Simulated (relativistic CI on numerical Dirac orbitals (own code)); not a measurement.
**Inner-shell lines of Rg LXXXI**

Calculated at this level of theory: Dirac-Coulomb-Breit CI, orbitals from a KLI potential per configuration, a model potential for QED, valence Slater integrals scaled by 0.85 (own radial code, finite nucleus).

Configuration list (outside the closed core 1s2 2s2 3s2 3p6 3d10): 2p⁶4s²4p, 2p⁵4s²4p4d, 2p⁵4s²4p5s, 2p⁵4s²4p5d, 2p⁶4s4p², 2p⁵4s4p²5s. Levels of other configurations are missing.

The table holds the strongest lines. The upper levels have an inner-shell vacancy. Auger decay, open to those above the ionisation limit, is not computed, and radiative decays to configurations outside the model are missing too. Absolute energies can be off by a few tenths of a per cent, and at this charge the scaling can make term splittings too narrow, so close lines can change order. LS names give the leading component, which can be well under half, for lower levels too. Brackets number the levels in order of energy.

```tsv
λ (Å)	Upper	Lower	A (s⁻¹)	gA (s⁻¹)
0.474858	2p⁵4s²4p4d ⁴D3/2 [13]	2p⁶4s²4p ²P°1/2 [1]	2.42e+14	9.69e+14
0.471524	2p⁵4s²4p4d ²D5/2 [41]	2p⁶4s²4p ²P°3/2 [3]	3.35e+14	2.01e+15
0.471399	2p⁵4s²4p4d ²P3/2 [43]	2p⁶4s²4p ²P°3/2 [3]	4.37e+14	1.75e+15
0.471327	2p⁵4s²4p4d ²P1/2 [24]	2p⁶4s²4p ²P°1/2 [1]	3.78e+15	7.56e+15
0.471302	2p⁵4s²4p4d ²P1/2 [44]	2p⁶4s²4p ²P°3/2 [3]	8.88e+14	1.78e+15
0.471255	2p⁵4s²4p4d ²D3/2 [25]	2p⁶4s²4p ²P°1/2 [1]	3.71e+15	1.48e+16
0.471229	2p⁵4s²4p4d ²D5/2 [46]	2p⁶4s²4p ²P°3/2 [3]	2.72e+15	1.63e+16
0.471006	2p⁵4s²4p4d ²D5/2 [48]	2p⁶4s²4p ²P°3/2 [3]	7.51e+14	4.51e+15
0.471005	2p⁵4s²4p4d ²P3/2 [49]	2p⁶4s²4p ²P°3/2 [3]	3.30e+14	1.32e+15
0.470982	2p⁵4s²4p4d ²P3/2 [50]	2p⁶4s²4p ²P°3/2 [3]	2.95e+15	1.18e+16
0.470941	2p⁵4s²4p4d ²S1/2 [51]	2p⁶4s²4p ²P°3/2 [3]	2.90e+15	5.80e+15
0.444826	2p⁵4s4p²5s ⁴D°7/2 [91]	2p⁶4s4p² ²D5/2 [5]	1.05e+14	8.42e+14
0.433045	2p⁵4s²4p5d ²P1/2 [74]	2p⁶4s²4p ²P°1/2 [1]	1.77e+15	3.54e+15
0.433024	2p⁵4s²4p5d ²D3/2 [75]	2p⁶4s²4p ²P°1/2 [1]	1.75e+15	6.98e+15
0.432858	2p⁵4s²4p5d ²D5/2 [127]	2p⁶4s²4p ²P°3/2 [3]	8.42e+14	5.05e+15
0.432833	2p⁵4s²4p5d ²P3/2 [130]	2p⁶4s²4p ²P°3/2 [3]	1.43e+15	5.72e+15
0.432794	2p⁵4s²4p5d ²S1/2 [132]	2p⁶4s²4p ²P°3/2 [3]	1.63e+15	3.25e+15
0.432783	2p⁵4s²4p5d ²D5/2 [133]	2p⁶4s²4p ²P°3/2 [3]	5.74e+14	3.44e+15
0.432779	2p⁵4s²4p5d ²P3/2 [134]	2p⁶4s²4p ²P°3/2 [3]	3.20e+14	1.28e+15
0.432469	2p⁵4s²4p5d ²D5/2 [135]	2p⁶4s²4p ²P°3/2 [3]	3.46e+14	2.08e+15
0.341209	2p⁵4s²4p4d ²D3/2 [156]	2p⁶4s²4p ²P°1/2 [1]	2.83e+15	1.13e+16
0.341094	2p⁵4s²4p4d ⁴F5/2 [163]	2p⁶4s²4p ²P°3/2 [3]	1.55e+14	9.32e+14
0.341058	2p⁵4s²4p4d ⁴D3/2 [164]	2p⁶4s²4p ²P°3/2 [3]	8.77e+14	3.51e+15
0.341053	2p⁵4s²4p4d ²P1/2 [157]	2p⁶4s²4p ²P°1/2 [1]	3.04e+15	6.08e+15
0.341006	2p⁵4s²4p4d ⁴D3/2 [167]	2p⁶4s²4p ²P°3/2 [3]	2.17e+15	8.69e+15
0.340979	2p⁵4s²4p4d ⁴P1/2 [168]	2p⁶4s²4p ²P°3/2 [3]	2.93e+15	5.87e+15
0.34097	2p⁵4s²4p4d ²D5/2 [169]	2p⁶4s²4p ²P°3/2 [3]	2.88e+15	1.73e+16
0.340944	2p⁵4s²4p4d ²D3/2 [158]	2p⁶4s²4p ²P°1/2 [1]	2.15e+14	8.60e+14
0.319888	2p⁵4s²4p5d ²D3/2 [185]	2p⁶4s²4p ²P°1/2 [1]	9.25e+14	3.70e+15
0.319867	2p⁵4s²4p5d ²P1/2 [186]	2p⁶4s²4p ²P°1/2 [1]	1.48e+15	2.96e+15
0.319732	2p⁵4s²4p5d ⁴D3/2 [212]	2p⁶4s²4p ²P°3/2 [3]	5.11e+14	2.04e+15
0.319713	2p⁵4s²4p5d ⁴D3/2 [214]	2p⁶4s²4p ²P°3/2 [3]	9.61e+14	3.85e+15
0.319692	2p⁵4s²4p5d ²D5/2 [216]	2p⁶4s²4p ²P°3/2 [3]	1.36e+15	8.19e+15
0.319684	2p⁵4s²4p5d ⁴D1/2 [217]	2p⁶4s²4p ²P°3/2 [3]	1.12e+15	2.24e+15
0.319666	2p⁵4s²4p5d ²D3/2 [187]	2p⁶4s²4p ²P°1/2 [1]	5.44e+14	2.18e+15
```

The run behind this took 0.68 s on one thread (processor not recorded).
